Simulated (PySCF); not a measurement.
From results back to the method.

Species: C₂H₃BBrN.
InChI=1S/C2H3BBrN/c1-2-3(4)5/h1H,5H2

The closed-shell ground state was solved 7 times with PySCF (density fitting, gas phase), always in the pcSseg-2 basis (249 functions), with these functionals: B97-2, BHandHLYP, CAM-B3LYP, HF, KT3, LC-wPBE and wB97X-D. Geometry: PBE0-D3(BJ)/def2-SVP; no solvent, vibrations or thermal averaging. The calculation is non-relativistic and has no spin–orbit coupling, an omission that weighs most on bromine.

```json
{"row": "P", "total energy (Eh)": "-2743.6309", "HOMO (eV)": "-6.77", "LUMO (eV)": "-1.94", "dipole (D)": "2.52"}
{"row": "Q", "total energy (Eh)": "-2731.4422", "HOMO (eV)": "-10.73", "LUMO (eV)": "1.10", "dipole (D)": "2.71"}
{"row": "R", "total energy (Eh)": "-2731.9619", "HOMO (eV)": "-9.31", "LUMO (eV)": "0.01", "dipole (D)": "2.66"}
{"row": "S", "total energy (Eh)": "-2732.5344", "HOMO (eV)": "-7.71", "LUMO (eV)": "-1.12", "dipole (D)": "2.63"}
{"row": "T", "total energy (Eh)": "-2729.1557", "HOMO (eV)": "-10.77", "LUMO (eV)": "2.49", "dipole (D)": "2.72"}
{"row": "U", "total energy (Eh)": "-2731.9200", "HOMO (eV)": "-9.82", "LUMO (eV)": "0.68", "dipole (D)": "2.67"}
{"row": "V", "total energy (Eh)": "-2731.8085", "HOMO (eV)": "-9.06", "LUMO (eV)": "-0.07", "dipole (D)": "2.66"}
```

Problem. Which functional belongs to which row?

Solution. P = KT3, Q = LC-wPBE, R = CAM-B3LYP, S = B97-2, T = HF, U = wB97X-D, V = BHandHLYP. By rising HOMO–LUMO gap: KT3 (GGA) 4.83 eV; B97-2 (global hybrid, 21 % exact exchange) 6.59 eV; BHandHLYP (global hybrid, 50 % exact exchange) 8.99 eV; CAM-B3LYP (range-separated hybrid) 9.32 eV; wB97X-D (range-separated hybrid) 10.50 eV; LC-wPBE (range-separated hybrid) 11.83 eV; HF (all exact exchange) 13.26 eV. Total energies of different functionals aren't bounds to one another; each is stationary for its own functional.

The values belong to the conformer `[CH:1]#[C:2][B:3]([NH2:4])[Br:5]`: H–N4–B3–C2 0°, H–N4–B3–C2 180°.

The pairwise dispersion term of wB97X-D wasn't added to the energies; at a given geometry it leaves orbitals and properties as they are.

Wall-clock times with 8 atoms in the input: HF/pcSseg-2 NMR shielding, 19 s; B97-2/pcSseg-2 NMR shielding, 28 s; BHandHLYP/pcSseg-2 NMR shielding, 28 s; KT3/pcSseg-2 NMR shielding, 36 s; wB97X-D/pcSseg-2 NMR shielding, 40 s; CAM-B3LYP/pcSseg-2 NMR shielding, 40 s; LC-wPBE/pcSseg-2 NMR shielding, 47 s. They ran on one thread of Arm Neoverse V1. The times give a sense of scale, and aren't a controlled comparison. The hosts were shared with other jobs, which can slow a run.
